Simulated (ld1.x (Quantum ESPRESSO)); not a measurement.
**Pseudopotential generation for Ac (Z = 89): PAW, LDA (PZ), scalar-relativistic.**

Ac (Z = 89), PAW, made with ld1.x (Quantum ESPRESSO) 7.5 (LDA (PZ), scalar-relativistic). Core [Xe] 4f14 5d10, reference 5f1 6s2 6p6 6d0 7s2 7p0. Waves: 6s (bound): rcut 2.45, rcutus 2.95 bohr; 7s (bound): rcut 2.45, rcutus 2.95 bohr; 6p (bound): rcut 2.75, rcutus 3.30 bohr; 7p (bound, empty): rcut 2.75, rcutus 3.30 bohr; 6d (bound, empty): rcut 3.25, rcutus 4.30 bohr; 6d channel at 3.05 Ry: rcut 3.25, rcutus 4.30 bohr; 5f (bound): rcut 1.85, rcutus 2.55 bohr; 5f channel at 3.5 Ry: rcut 1.85, rcutus 2.55 bohr. Local part: all-electron potential smoothed inside 2.00 bohr (lloc = -2). Core correction: Bessel-smoothed model core inside 2.05 bohr. Augmentation charge: BESSEL, radius 1.30 bohr.

All-electron outer shells of the reference configuration (LDA (PZ), scalar-relativistic, ld1.x):

| shell | level (eV) | outermost node (bohr) | outermost maximum (bohr) |
| --- | --- | --- | --- |
| 5p | -174.11 | 0.43 | 0.75 |
| 5d | -79.31 | 0.45 | 0.86 |
| 6s | -40.68 | 0.84 | 1.47 |
| 6p | -20.46 | 0.95 | 1.75 |
| 7s | -4.92 | 1.91 | 3.76 |
| 6d | -3.13 | 1.18 | 2.72 |
| 7p | -2.04 | 2.42 | 5.20 |
| 5f | -0.23 | 0.47 | 1.28 |

Results:

```
Configuration tests                       : the test run stopped at the reference configuration (problems with find_qi)
Lowest eigenvalue of the overlap operator : -0.02 (p channel); it is negative, so in a basis up to 400 Ry S is not positive definite and the file is unfit for use
```

The ghost test of this file was not conclusive. Its overlap operator is not positive definite in a basis up to 400 Ry (lowest eigenvalue p -0.02), so the file is unfit for use: the generalised eigenproblem breaks down once the basis is large enough, and its test numbers describe a broken file.

Generation and tests took about 5 s on one core of a shared server CPU.
